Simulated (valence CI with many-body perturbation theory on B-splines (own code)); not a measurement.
Forbidden lines of Md30+

Calculated by configuration interaction combined with many-body perturbation theory (CI+MBPT): three valence electrons over a frozen Dirac-Fock core [Xe] 4f14, radial functions for each j: 9 s, 9 p, 10 d, 8 f, 5 g, 3 h, 1 i, with the one-electron correlation potential Σ1 (screened to all orders), the two-electron term Σ2, the three-electron term Σ3, Breit, model QED; selected single and double excitations, second order for the rest (own B-spline code, finite nucleus).

No measured spectrum was set against this ion. As an estimate, large intervals hold to a few tenths of a per cent, small ones and those within an open d or f shell to about a per cent. Only levels of the ground parity were solved; by the run's estimate the other parity begins above the list, which can be wrong where configurations are misplaced.

Lines 1 to 50 of 53 in falling wavelength, among levels below 563790 cm⁻¹, chosen from the decays that carry over 1 % of a level's rate. Wavelengths and rates use the calculated energies. Electric multipoles are in the length gauge, E1 and E2 with the static RPA response of the core. S is in atomic units (e²a₀⁴ for E2 and M2, e²a₀⁶ for E3), for M1 in squared Bohr magnetons. Weak lines are less certain than strong ones. Lines between different terms over intervals too small for the method are left out, as are lines whose strength nearly cancels. The highest levels of a list are the least certain.

Levels are named by their leading jj configuration (3d3/2^4 stands for four electrons in 3d with j = 3/2), which in mixed levels can hold well under half, so a name can repeat and another be missing. Letters in brackets count levels of one name in rising energy.

```tsv
λ vac (Å)	Upper	Lower	Type	A (s⁻¹)	S (a.u.)
4397	(5d3/2^2 5d5/2) J=7/2	(5d3/2^2 5d5/2) J=5/2 [a]	M1	1.37e+02	3.45e+00
4304	(5d3/2^2 5d5/2) J=9/2	(5d3/2^2 5d5/2) J=5/2 [a]	E2	1.04e-04	1.37e-03
2032	(5d3/2^2 5d5/2) J=5/2 [b]	(5d3/2^2 5d5/2) J=7/2	M1	1.23e+02	2.30e-01
1662	(5d3/2^2 5d5/2) J=5/2 [b]	(5d3/2^2 5d5/2) J=3/2	M1	5.49e+02	5.61e-01
1390	(5d3/2^2 5d5/2) J=5/2 [b]	(5d3/2^2 5d5/2) J=5/2 [a]	M1	1.84e+02	1.10e-01
873.3	(5d5/2^3) J=3/2	(5d3/2 5d5/2^2) J=3/2 [b]	M1	4.18e+03	4.13e-01
870.1	(5d3/2 5d5/2^2) J=3/2 [a]	(5d3/2^2 5d5/2) J=5/2 [b]	M1	3.40e+03	3.32e-01
812.8	(5d3/2 5d5/2^2) J=5/2 [a]	(5d3/2^2 5d5/2) J=5/2 [b]	M1	1.81e+04	2.16e+00
731.4	(5d5/2^3) J=5/2	(5d3/2 5d5/2^2) J=3/2 [b]	M1	1.04e+04	9.02e-01
699.9	(5d3/2 5d5/2^2) J=5/2 [b]	(5d3/2^2 5d5/2) J=5/2 [b]	M1	2.19e+04	1.67e+00
694.3	(5d3/2 5d5/2^2) J=7/2 [b]	(5d3/2^2 5d5/2) J=5/2 [b]	M1	6.07e+03	6.02e-01
691.1	(5d3/2 5d5/2^2) J=7/2 [a]	(5d3/2^2 5d5/2) J=7/2	M1	2.53e+04	2.47e+00
682.9	(5d5/2^3) J=9/2	(5d3/2 5d5/2^2) J=11/2	M1	5.57e+03	6.58e-01
676.2	(5d3/2^2 5d5/2) J=5/2 [a]	(5d3/2^3) J=3/2	M1	7.52e+04	5.17e+00
644.2	(5d3/2 5d5/2^2) J=9/2	(5d3/2^2 5d5/2) J=9/2	M1	4.98e+04	4.94e+00
642.2	(5d3/2 5d5/2^2) J=9/2	(5d3/2^2 5d5/2) J=7/2	M1	2.91e+04	2.86e+00
636.2	(5d5/2^3) J=3/2	(5d3/2 5d5/2^2) J=5/2 [b]	M1	6.12e+03	2.34e-01
626.2	(5d3/2^2 5d5/2) J=3/2	(5d3/2^3) J=3/2	M1	5.90e+04	2.15e+00
611.9	(5d3/2 5d5/2^2) J=3/2 [a]	(5d3/2^2 5d5/2) J=1/2	M1	1.63e+04	5.55e-01
599.0	(5d5/2^3) J=9/2	(5d3/2 5d5/2^2) J=9/2	M1	6.27e+04	5.00e+00
597.3	(5d3/2 5d5/2^2) J=7/2 [a]	(5d3/2^2 5d5/2) J=5/2 [a]	M1	1.10e+05	6.94e+00
589.5	(5d3/2 5d5/2^2) J=1/2	(5d3/2^2 5d5/2) J=1/2	M1	9.62e+04	1.46e+00
586.0	(5d3/2^2 5d5/2) J=7/2	(5d3/2^3) J=3/2	E2	1.31e+02	6.46e-02
583.6	(5d3/2^2 5d5/2) J=1/2	(5d3/2^3) J=3/2	M1	2.21e+04	3.26e-01
583.6	(5d3/2^2 5d5/2) J=1/2	(5d3/2^3) J=3/2	E2	4.07e+02	4.92e-02
580.6	(5d3/2 5d5/2^2) J=5/2 [a]	(5d3/2^2 5d5/2) J=7/2	M1	2.94e+03	1.28e-01
571.1	(5d3/2 5d5/2^2) J=3/2 [a]	(5d3/2^2 5d5/2) J=3/2	M1	9.43e+04	2.61e+00
569.1	(5d3/2 5d5/2^2) J=11/2	(5d3/2^2 5d5/2) J=9/2	M1	3.15e+04	2.58e+00
564.9	(5d5/2^3) J=3/2	(5d3/2 5d5/2^2) J=5/2 [a]	M1	5.27e+04	1.41e+00
561.9	(5d5/2^3) J=9/2	(5d3/2 5d5/2^2) J=7/2 [a]	M1	8.91e+04	5.86e+00
561.1	(5d5/2^3) J=5/2	(5d3/2 5d5/2^2) J=7/2 [b]	M1	1.86e+04	7.32e-01
558.9	(5d5/2^3) J=3/2	(5d3/2 5d5/2^2) J=1/2	M1	4.02e+04	1.04e+00
557.4	(5d5/2^3) J=5/2	(5d3/2 5d5/2^2) J=5/2 [b]	M1	2.83e+04	1.09e+00
551.6	(5d3/2 5d5/2^2) J=1/2	(5d3/2^2 5d5/2) J=3/2	M1	6.03e+03	7.50e-02
545.9	(5d3/2 5d5/2^2) J=5/2 [a]	(5d3/2^2 5d5/2) J=3/2	M1	5.46e+04	1.98e+00
540.2	(5d5/2^3) J=3/2	(5d3/2 5d5/2^2) J=3/2 [a]	M1	6.22e+04	1.45e+00
539.0	(5d3/2 5d5/2^2) J=3/2 [b]	(5d3/2^2 5d5/2) J=5/2 [b]	M1	5.05e+04	1.17e+00
535.1	(5d3/2 5d5/2^2) J=3/2 [a]	(5d3/2^2 5d5/2) J=5/2 [a]	M1	4.11e+04	9.33e-01
520.6	(5d3/2 5d5/2^2) J=5/2 [b]	(5d3/2^2 5d5/2) J=7/2	M1	2.49e+04	7.83e-01
518.8	(5d3/2 5d5/2^2) J=7/2 [b]	(5d3/2^2 5d5/2) J=9/2	M1	1.38e+04	5.71e-01
517.5	(5d3/2 5d5/2^2) J=7/2 [b]	(5d3/2^2 5d5/2) J=7/2	M1	1.72e+04	7.06e-01
512.9	(5d3/2 5d5/2^2) J=5/2 [a]	(5d3/2^2 5d5/2) J=5/2 [a]	M1	8.45e+03	2.54e-01
501.9	(5d5/2^3) J=5/2	(5d3/2 5d5/2^2) J=5/2 [a]	M1	5.29e+04	1.49e+00
482.3	(5d5/2^3) J=5/2	(5d3/2 5d5/2^2) J=3/2 [a]	M1	5.69e+04	1.42e+00
465.5	(5d3/2 5d5/2^2) J=5/2 [b]	(5d3/2^2 5d5/2) J=5/2 [a]	M1	2.60e+03	5.83e-02
463.0	(5d3/2 5d5/2^2) J=7/2 [b]	(5d3/2^2 5d5/2) J=5/2 [a]	M1	2.54e+03	7.48e-02
454.9	(5d3/2^2 5d5/2) J=5/2 [b]	(5d3/2^3) J=3/2	M1	6.47e+03	1.36e-01
454.9	(5d3/2^2 5d5/2) J=5/2 [b]	(5d3/2^3) J=3/2	E2	2.46e+02	2.57e-02
441.0	(5d5/2^3) J=5/2	(5d3/2 5d5/2^2) J=7/2 [a]	M1	3.06e+04	5.83e-01
427.3	(5d3/2 5d5/2^2) J=3/2 [b]	(5d3/2^2 5d5/2) J=1/2	M1	1.28e+03	1.48e-02
```

Cost: the run behind this took 56 s (wall time) on one thread of Intel Xeon 6975P-C (Granite Rapids). The host was shared, so the time is rough.
